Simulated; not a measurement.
Co(sacsac)3 (C₁₅H₂₁CoS₆) was relaxed with PBE-D4 (def2-SVP) in these states: charge +1 doublet, charge -1 doublet, neutral singlet, neutral triplet. The geometries follow in no particular order.

Single mean-field runs in def2-SVP are fitted with def2-universal-jkfit.

A:

```tsv
atom	x (Å)	y (Å)	z (Å)
Co1	-0.034	-0.059	0.006
S2	0.424	1.378	1.669
C3	-0.942	2.011	2.458
C4	-0.606	3.010	3.545
C5	-2.304	1.747	2.233
C6	-2.947	0.893	1.320
C7	-4.461	0.879	1.345
S8	-2.274	-0.135	0.148
H9	-1.207	2.818	4.458
H10	0.468	2.983	3.809
H11	-0.846	4.038	3.201
H12	-2.991	2.305	2.894
H13	-4.834	0.732	2.380
H14	-4.876	0.083	0.699
H15	-4.856	1.855	0.988
S16	2.156	0.051	-0.476
C17	3.132	-1.021	0.411
C18	4.608	-0.898	0.095
C19	2.764	-1.970	1.380
C20	1.508	-2.328	1.900
C21	1.490	-3.396	2.974
S22	-0.031	-1.718	1.520
H23	5.069	-1.899	-0.032
H24	4.784	-0.302	-0.820
H25	5.134	-0.397	0.936
H26	3.610	-2.538	1.805
H27	2.059	-4.290	2.643
H28	0.460	-3.704	3.231
H29	1.980	-3.017	3.896
S30	-0.244	1.764	-1.287
C31	-0.424	1.440	-2.946
C32	-0.525	2.688	-3.799
C33	-0.477	0.205	-3.614
C34	-0.404	-1.115	-3.134
C35	-0.470	-2.222	-4.165
S36	-0.227	-1.674	-1.541
H37	-1.331	2.586	-4.554
H38	-0.716	3.589	-3.187
H39	0.427	2.846	-4.351
H40	-0.599	0.284	-4.709
H41	-1.353	-2.089	-4.824
H42	-0.525	-3.221	-3.693
H43	0.432	-2.193	-4.813
```

B:

```xyz
43

Co    0.010   -0.052   -0.020
S     0.360   -0.233    2.174
C    -1.030   -0.482    3.124
C    -0.742   -0.566    4.604
C    -2.365   -0.622    2.709
C    -2.948   -0.637    1.429
C    -4.447   -0.805    1.345
S    -2.189   -0.495   -0.087
H    -1.206   -1.475    5.040
H     0.342   -0.578    4.822
H    -1.188    0.311    5.121
H    -3.084   -0.765    3.536
H    -4.768   -1.689    1.934
H    -4.800   -0.922    0.304
H    -4.948    0.084    1.785
S     2.078    0.681   -0.343
C     3.296   -0.507   -0.375
C     4.683    0.050   -0.593
C     3.167   -1.899   -0.224
C     2.036   -2.716   -0.041
C     2.261   -4.201    0.114
S     0.401   -2.256    0.041
H     5.191   -0.486   -1.422
H     4.670    1.132   -0.821
H     5.294   -0.103    0.323
H     4.123   -2.451   -0.267
H     2.882   -4.585   -0.721
H     1.313   -4.770    0.143
H     2.816   -4.400    1.056
S    -0.689    2.041    0.278
C    -0.971    2.932   -1.144
C    -1.445    4.344   -0.888
C    -0.811    2.533   -2.482
C    -0.410    1.310   -3.051
C    -0.310    1.237   -4.556
S     0.005   -0.142   -2.269
H    -2.352    4.563   -1.489
H    -1.670    4.525    0.179
H    -0.659    5.064   -1.203
H    -1.046    3.319   -3.221
H    -1.256    1.584   -5.020
H    -0.092    0.215   -4.914
H     0.498    1.912   -4.911
```

C:

```xyz
43

Co   -0.0600   -0.0475    0.0269
S    -0.6279    1.3783    1.6690
C    -1.4555    2.7760    1.1288
C    -1.6610    3.8087    2.2197
C    -1.9595    3.0662   -0.1523
C    -1.9124    2.3562   -1.3651
C    -2.5428    3.0101   -2.5797
S    -1.1458    0.8676   -1.7172
H    -2.4774    4.5152    1.9613
H    -1.9049    3.3258    3.1888
H    -0.7357    4.4045    2.3860
H    -2.4924    4.0334   -0.2179
H    -3.3648    3.6962   -2.2853
H    -2.9475    2.2542   -3.2822
H    -1.7916    3.6076   -3.1446
S     1.3116   -1.0118    1.5311
C     0.5708   -2.2170    2.4981
C     1.5135   -2.8216    3.5202
C    -0.7496   -2.6972    2.4572
C    -1.8611   -2.3319    1.6752
C    -3.1793   -3.0205    1.9719
S    -1.9857   -1.1203    0.4729
H     1.1121   -3.7725    3.9286
H     2.5115   -3.0209    3.0765
H     1.6800   -2.1281    4.3746
H    -0.9570   -3.5081    3.1807
H    -3.0162   -4.0358    2.3909
H    -3.8036   -3.1105    1.0603
H    -3.7735   -2.4424    2.7160
S     1.6435    1.3495   -0.4070
C     2.7296    0.7802   -1.6006
C     3.9084    1.7062   -1.8290
C     2.6622   -0.3924   -2.3726
C     1.7613   -1.4744   -2.3660
C     2.0488   -2.6197   -3.3183
S     0.4184   -1.7530   -1.3471
H     4.4095    1.4917   -2.7960
H     3.5913    2.7697   -1.8216
H     4.6663    1.5947   -1.0220
H     3.4744   -0.4886   -3.1177
H     2.5076   -2.2534   -4.2611
H     1.1247   -3.1775   -3.5677
H     2.7595   -3.3468   -2.8636
```

D:

```xyz
43

Co    0.5644   -0.1623   -0.2960
S     0.0899    1.2834   -2.1067
C    -0.8226    0.4495   -3.2774
C    -1.8171    1.2895   -4.0458
C    -0.7362   -0.9223   -3.5816
C     0.1609   -1.8931   -3.1033
C     0.1727   -3.2516   -3.7634
S     1.2822   -1.7257   -1.8235
H    -2.7997    1.2757   -3.5222
H    -1.4940    2.3474   -4.1013
H    -1.9770    0.9006   -5.0725
H    -1.4078   -1.2668   -4.3876
H    -0.5292   -3.9316   -3.2323
H     1.1750   -3.7196   -3.7054
H    -0.1417   -3.1950   -4.8246
S     0.1261    1.4839    1.0951
C    -1.4806    1.5733    1.6453
C    -1.7796    2.8008    2.4794
C    -2.5366    0.6760    1.4126
C    -2.5857   -0.5117    0.6612
C    -3.8791   -1.2980    0.6917
S    -1.3651   -1.2147   -0.2887
H    -2.4315    2.5489    3.3405
H    -0.8536    3.2756    2.8546
H    -2.3186    3.5535    1.8642
H    -3.4847    0.9415    1.9140
H    -4.0267   -1.7535    1.6944
H    -3.8821   -2.1111   -0.0579
H    -4.7473   -0.6332    0.5021
S     2.6907    0.7095   -0.4577
C     3.3602    0.9859    1.0895
C     4.3876    2.0928    1.1329
C     3.0558    0.3068    2.2825
C     2.2901   -0.8566    2.4834
C     2.2349   -1.4457    3.8745
S     1.3968   -1.6960    1.3005
H     5.1417    1.9220    1.9270
H     4.9028    2.2035    0.1587
H     3.8825    3.0616    1.3411
H     3.5744    0.6877    3.1797
H     3.1375   -1.1901    4.4650
H     2.1200   -2.5464    3.8418
H     1.3498   -1.0445    4.4160
```

Question: Judge from the bond lengths which geometry belongs to which state (an estimate).

Answer: A is the neutral singlet (Co1–S2 2.245 Å, Co1–S36 2.245 Å, Co1–S30 2.245 Å); B is the charge +1 doublet (Co1–S2 2.229 Å, Co1–S36 2.250 Å, Co1–S30 2.227 Å); C is the charge -1 doublet (Co1–S2 2.248 Å, Co1–S36 2.242 Å, Co1–S30 2.245 Å); D is the neutral triplet (Co1–S2 2.365 Å, Co1–S36 2.365 Å, Co1–S30 2.304 Å).

At PBE-D4/def2-SVP the highest occupied level of the relaxed charge -1 doublet lies above zero (up to 0.40 eV). By energy differences its removal costs 1.39 eV (each at its own geometry, to the charge 0 singlet, at PBE0-D4/def2-TZVP). At PBE0-D4/def2-TZVP a singlet lies 0.83 eV below the neutral triplet.

Run times: 4 timed runs behind this (PBE-D4/def2-SVP relaxation; inputs of 43 atoms) took 34 s to 5.5 min of wall time each, on one NVIDIA H100 GPU, with 2 threads of AMD EPYC 7R13. Launch command: `dft run in.yaml --threads 2 --pin off --events-out ev --progress --plain --max-ram 20480MiB --backend cuda --devices 0, --max-vram 18GiB`. The hosts and some GPUs were shared, and the program was a development build.
